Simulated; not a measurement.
The numbers below are computed, except where a source is named.
Hs I, configuration [Rn] 5f14 6d6 7s2. Code: a radial shooting solver on a logarithmic mesh with Libxc functionals. Model: scalar-relativistic Kohn-Sham, TASK exchange with Perdew-Wang LDA correlation, spin-polarised, spherical densities, finite nucleus; open shells are filled with parallel spins first (spin-orbit coupling, left out, can overturn this in heavy ions); meta-GGA in the generalised Kohn-Sham scheme; Fermi nuclear charge, rms radius 5.97 fm (estimated from 0.836 A^(1/3) + 0.57 fm).

Normalised radial functions P(r) = r R(r), r in bohr:

```
   r/bohr * 6d up (the largest magnitude, 0.781, reaches the edge; | marks zero)
 0.001635                             *
 0.002251                             *
 0.003076                             *
 0.004236                             *
 0.005787                             *
 0.007905                             *
  0.01089                             *
  0.01487                             |*
  0.02032                             |*
  0.02798                             | *
  0.03823                             |   *
  0.05222                             |     *
  0.07192                             |     *
  0.09825                             |   *
   0.1353                           * |
   0.1848                     *       |
   0.2525                      *      |
   0.3478                             |  *
   0.4751                             |           *
   0.6491                             |       *
   0.8939                    *        |
    1.221      *                      |
    1.668  *                          |
    2.297        *                    |
    3.139                *            |
    4.322                        *    |
    5.905                           * |
    8.067                             *
```

6d up: eigenvalue -6.559 eV, 3 radial nodes at r = 0.124, 0.320, 0.769 bohr, <r> = 2.01 bohr, 90 % of the charge inside 3.09 bohr.

Timing: the run behind this took 0.43 s of wall time on one thread (processor not recorded).
